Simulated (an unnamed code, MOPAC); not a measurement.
Molecule: HfH$_{3}$, net charge 1, singlet state. SMILES of the parent species: [HfH3]
Geometry from a B3LYP-D3(BJ)/def2-TZVP (unnamed code) optimisation:
```xyz
4

Hf    -0.0299    -0.0048     0.0129
H      1.3827    -0.3153     1.0687
H      0.3589     1.6403    -0.5780
H      0.4131    -0.9808    -1.4216
```
Charge +1, spin multiplicity 1.

Unscaled harmonic wavenumbers (cm⁻¹) in rising order, each level at its own minimum reached from this structure; the order of modes can differ between levels, and a negative number is imaginary. B3LYP-D3(BJ)/def2-TZVP (unnamed code): 534, 630, 630, 1854, 1854, 1884.

PM6 (MOPAC): 207, 459, 459, 1593, 1594, 1594. Zero-point energy 8.4 against 10.6 kcal/mol; where all levels lie over 400 cm⁻¹, the wavenumbers are on average 0.804 times those of B3LYP-D3(BJ)/def2-TZVP.

PM7 (MOPAC): 808, 808, 814, 2380, 2380, 2381. Zero-point energy 13.7 against 10.6 kcal/mol; where all levels lie over 400 cm⁻¹, the wavenumbers are on average 1.281 times those of B3LYP-D3(BJ)/def2-TZVP.

HF/6-31G* with LANL2DZ past Ar (unnamed code): 507, 631, 631, 1863, 1863, 1951. Zero-point energy 10.6 against 10.6 kcal/mol; where all levels lie over 400 cm⁻¹, the wavenumbers are on average 1.010 times those of B3LYP-D3(BJ)/def2-TZVP.

B3LYP/6-31G* with LANL2DZ past Ar (unnamed code): 514, 579, 579, 1825, 1825, 1901. Zero-point energy 10.3 against 10.6 kcal/mol; where all levels lie over 400 cm⁻¹, the wavenumbers are on average 0.963 times those of B3LYP-D3(BJ)/def2-TZVP.
